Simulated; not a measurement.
A nudged elastic band was laid between two geometries of FH + GeH6Si (10 atoms, charge 0, multiplicity 1).

All numbers below come from RKS PBE-D4/def2-SVP.

```yaml
movable_images: 5
climbing_image: yes
spring: 5.0 eV/Å²
optimiser: quadratic models (default)
start_path: through a guess of the saddle point
force_threshold: 0.05 eV/Å
iteration_limit: 60
end_points: relaxed
```

Initial state:

```xyz
10
Properties=species:S:1:pos:R:3
Ge -0.948 0.907 -0.480
Si 0.330 -1.116 -0.396
H 0.002 2.126 -0.591
H -1.824 1.052 0.785
H -1.871 0.903 -1.730
H 1.491 0.242 1.459
F 0.860 0.553 2.084
H 0.442 -1.772 -1.747
H -0.232 -2.102 0.586
H 1.751 -0.793 0.030
```

Final state:

```xyz
10
Properties=species:S:1:pos:R:3
Ge -1.198 1.615 0.175
Si 1.156 -1.614 -0.246
H -0.290 2.210 -0.928
H -2.404 2.536 0.488
H -1.650 0.165 -0.136
H 1.179 -0.518 0.782
F -0.227 1.545 1.646
H 1.053 -1.012 -1.621
H -0.035 -2.500 -0.007
H 2.416 -2.428 -0.153
```

(1) Which bonds break or form, and what moves?

(2) Give the energies along the band, and the barrier.

(3) What is the geometry of the highest image?

Answers

(1) Bonds broken: Ge1–Si2, H6–F7. Bonds formed: Ge1–F7, Si2–H6. FH + GeH6Si becomes FGeH3 + H4Si.

(2) The forces met the threshold. The highest image is number 2 of 0 to 6, 1.61 eV above the first end and 1.88 eV above the last; the last end lies 0.27 eV below the first. Neighbouring images differ by up to 1.5 eV, so the band resolves the path poorly. A vibrational analysis at the climbing image gives one clearly imaginary mode, 939i cm⁻¹: a first-order saddle point. The orbitals stay closed-shell, which can raise the energy where a bond breaks towards radicals; this wasn't checked here.

```json
{"image": "0", "path coordinate (Å)": "0.00", "energy (eV)": "0.00", "Ge1–Si2 (Å)": "2.39", "H6–F7 (Å)": "0.94", "Ge1–F7 (Å)": "3.16"}
{"image": "1", "path coordinate (Å)": "1.55", "energy (eV)": "0.17", "Ge1–Si2 (Å)": "2.41", "H6–F7 (Å)": "0.94", "Ge1–F7 (Å)": "2.88"}
{"image": "2", "path coordinate (Å)": "3.10", "energy (eV)": "1.61", "Ge1–Si2 (Å)": "2.78", "H6–F7 (Å)": "1.19", "Ge1–F7 (Å)": "2.08"}
{"image": "3", "path coordinate (Å)": "4.10", "energy (eV)": "0.14", "Ge1–Si2 (Å)": "3.32", "H6–F7 (Å)": "1.85", "Ge1–F7 (Å)": "1.79"}
{"image": "4", "path coordinate (Å)": "5.09", "energy (eV)": "-0.26", "Ge1–Si2 (Å)": "3.87", "H6–F7 (Å)": "2.41", "Ge1–F7 (Å)": "1.77"}
{"image": "5", "path coordinate (Å)": "6.08", "energy (eV)": "-0.26", "Ge1–Si2 (Å)": "4.32", "H6–F7 (Å)": "2.56", "Ge1–F7 (Å)": "1.77"}
{"image": "6", "path coordinate (Å)": "7.06", "energy (eV)": "-0.27", "Ge1–Si2 (Å)": "4.02", "H6–F7 (Å)": "2.64", "Ge1–F7 (Å)": "1.76"}
```

(3) 
```xyz
10
Properties=species:S:1:pos:R:3
Ge -0.847 1.066 0.044
Si 0.728 -1.203 -0.292
H -0.105 2.039 -0.896
H -1.839 1.748 1.019
H -1.688 0.033 -0.781
H 0.681 0.143 0.934
F 0.479 1.074 1.649
H 0.792 -0.906 -1.768
H -0.288 -2.285 -0.050
H 2.086 -1.708 0.140
```

The run took 2.2 min on 2 threads of Arm Neoverse V1 (shared host), peak memory 0.14 GiB.
